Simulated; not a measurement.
Consider the formal exchange of groups at the Si–N bond: `[SiH3][NH][GaH][SiH3]` + `OC1CC1` → `OC1([SiH3])CC1` + `[NH2][GaH][SiH3]`.

Calculated with an electronic-structure code (gas phase, PBE0-D4/def2-TZVP geometries, no zero-point term in ΔE). CBS: MP2 limit from def2 TZ/QZ plus the TZ coupled-cluster correction, frozen cores. DFT in def2-TZVPP. B3LYP here is the variant with VWN-RPA as its local correlation; programs differ in this. For Ga outer-core shells are correlated without core-valence functions, which leaves a few kJ/mol of doubt a bond. Scalar relativity is left out up to krypton. Each species was taken in one conformer, which may not be the lowest.

Task: Is it downhill or uphill in electronic energy at CCSD(T)/CBS, and by how much? (An estimate is asked.)

Result: Computed: Uphill: ΔE = +14.8 kcal/mol.

Task: What do these levels give: r2SCAN-D4, B3LYP-D4, ωB97X-V, ωB97M-V, B2PLYP, r2SCAN, B3LYP, MP2/def2-TZVPP, CCSD/def2-TZVPP, HF/def2-QZVPP, SCS-MP2/def2-QZVPP, HF/CBS(def2)? (An estimate is asked.)

Result: The calculation gave: r2SCAN-D4 14.2, B3LYP-D4 14.9, ωB97X-V 14.5, ωB97M-V 14.5, B2PLYP 15.5, r2SCAN 14.3, B3LYP 15.3, MP2/def2-TZVPP 15.5, CCSD/def2-TZVPP 16.0, HF/def2-QZVPP 19.1, SCS-MP2/def2-QZVPP 15.8, HF/CBS(def2) 19.1 kcal/mol.

Largest T1 diagnostic among the species: 0.015.

From PBE to PBE0 (25 % exact exchange), in def2-TZVPP and without D4, ΔE moves by +1.4 kcal/mol. In def2-TZVPP, CCSD(T) changes the Hartree–Fock value by −3.7 kcal/mol (the triples alone add −0.6 kcal/mol) and MP2 changes it by −3.6 kcal/mol.

Wall times of runs on species here (9 to 13 atoms): PBE0-D4/def2-TZVPP single point (4 runs), 1.1 to 4.5 s each; B97M-V/def2-TZVPP single point (2 runs), 3.4 to 12 s each; MP2/def2-QZVPP single point (4 runs), 9.5 to 32 s each; CCSD(T)/def2-TZVPP single point (4 runs), 28 s to 4.5 min each. They ran on 2 to 4 threads of various Arm Neoverse and Intel Xeon processors. The hosts were shared with other jobs. The program was a development build.
